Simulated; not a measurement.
A set of 12 reactions (hydrolysis), with CCSD(T)/CBS values in kJ/mol:

| reaction | ΔE |
| --- | --- |
| `C[O][Al]([F])[SH]` + H₂O → `[OH][Al]([F])[SH]` + CH₃OH | 0.4 |
| `[OH][Ti]([F])([F])[SeH]` + H₂O → `[OH][Ti]([OH])([F])[F]` + H₂Se | -17.7 |
| `CCCC(C)(C)C` + H₂O → `CC(C)(C)CO` + `CC` | 45.5 |
| `C[CH2][Al]([CH3])[F]` + H₂O → `C[CH2][Al]([CH3])[OH]` + H–F | 53.6 |
| `C[CH2][AlH][Br]` + H₂O → `C[CH2][AlH][OH]` + HBr | 36.6 |
| `[F][Ti]([F])([SH])[SH]` + H₂O → `[OH][Ti]([F])([F])[SH]` + H₂S | -32.4 |
| `C#CN(C)CN` + H₂O → `C#CO` + `CNCN` | 68.0 |
| `[NH2][Y]([NH2])[Cl]` + H₂O → `[NH2][Y]([NH2])[OH]` + HCl | 69.0 |
| `CB(N)[SiH3]` + H₂O → `CB(O)[SiH3]` + NH₃ | 2.7 |
| `[Br][Mg][Br]` + H₂O → `[OH][Mg][Br]` + HBr | 88.3 |
| `[NH2][In]([Br])[Br]` + H₂O → `[NH2][In]([OH])[Br]` + HBr | 107.8 |
| `N[CH2][GeH]([F])[SH]` + H₂O → `N[CH2][GeH]([OH])[F]` + H₂S | 13.2 |

Calculated with an electronic-structure code (gas phase, PBE0-D4/def2-TZVP geometries, no zero-point term in ΔE). CBS: MP2 limit from def2 TZ/QZ plus the TZ coupled-cluster correction, frozen cores. This one scheme is used for every species. DFT in def2-TZVPP. B3LYP here is the variant with VWN-RPA as its local correlation; programs differ in this. Elements past krypton have def2 core potentials. For Br, Ge, In, Mg, Se, Ti, Y outer-core shells are correlated without core-valence functions, which leaves a few kJ/mol of doubt a bond. Scalar relativity is left out up to krypton. One conformer a species, not always the lowest.

Task: Give the mean, mean absolute and largest difference (level minus CCSD(T)/CBS, kJ/mol) for: r2SCAN-D4, B3LYP-D4, ωB97X-V, ωB97M-V, B2PLYP, r2SCAN, PBE0, HF/def2-TZVPP, CCSD/def2-TZVPP, HF/def2-QZVPP, MP2/def2-QZVPP, SCS-MP2/def2-QZVPP, MP2/CBS(def2), CCSD/CBS(def2). (Estimate.)

Result: Computed: 
```tsv
level	mean	mean absolute	largest
r2SCAN-D4	-3.2	3.8	-12.9
B3LYP-D4	-4.4	4.6	-13.4
ωB97X-V	-6.3	6.6	-15.4
ωB97M-V	-4.6	4.7	-10.9
B2PLYP	-5.5	5.7	-14.6
r2SCAN	-3.9	4.6	-15.4
PBE0	-2.0	4.5	-14.7
HF/def2-TZVPP	-5.9	14.8	-26.0
CCSD/def2-TZVPP	-5.2	5.2	-12.7
HF/def2-QZVPP	-6.0	14.5	-25.5
MP2/def2-QZVPP	2.1	3.0	8.6
SCS-MP2/def2-QZVPP	-2.1	2.4	-5.6
MP2/CBS(def2)	3.8	4.1	9.9
CCSD/CBS(def2)	-1.4	2.5	-8.0
```

The largest T1 diagnostic in the set is 0.026, for `[F][Ti]([F])([SH])[SH]` (customary mark 0.02).

CCSD(T)/CBS is a level of theory with its own doubt, and the functionals carry their triple-zeta basis error, so these figures describe this set and don't rank the functionals.

Wall times of runs on species here (2 to 23 atoms): PBE0-D4/def2-TZVPP single point (34 runs), 0.15 to 10 s each on 2 to 4 threads, plus one NVIDIA H100 GPU for 2 of the runs; B97M-V/def2-TZVPP single point (28 runs), 0.45 to 20 s each on 2 to 4 threads, plus one NVIDIA H100 GPU for 2 of the runs; wB97M-V/def2-TZVPP single point (34 runs), 0.55 to 31 s each on 2 to 4 threads, plus one NVIDIA H100 GPU for 2 of the runs; PBE0-D4/def2-TZVP vibrational analysis (26 runs), 0.8 s to 7.3 min each on 2 to 4 threads, plus one NVIDIA H100 GPU for 2 of the runs. They ran on various AMD EPYC, Arm Neoverse and Intel Xeon processors (where recorded). Some hosts and some GPUs were shared, and the program was a development build.
